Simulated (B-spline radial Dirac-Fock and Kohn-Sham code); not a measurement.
Characteristic X-ray lines: Fr⁶⁶⁺

System: Fr⁶⁶⁺, [Ar] 3d3.

Calculated with a B-spline atomic structure program, using relaxed Dirac-Fock hole states (ΔSCF) with Breit and QED corrections and a finite nucleus. A line energy is the difference of two single-hole energies; the list is a selection of electric-dipole transitions between resolved j subshells. Electron correlation is not included.

```tsv
line	energy (eV)	wavelength (Å)
Kβ1 (K-M3)	98241.6	0.12620
Kβ3 (K-M2)	97493.9	0.12717
Kα1 (K-L3)	86255.2	0.14374
Kα2 (K-L2)	83339.8	0.14877
Lβ3 (L1-M3)	15598.4	0.79485
Lβ4 (L1-M2)	14850.7	0.83487
Lη (L2-M1)	13863.5	0.89432
Lℓ (L3-M1)	10948.1	1.1325
```
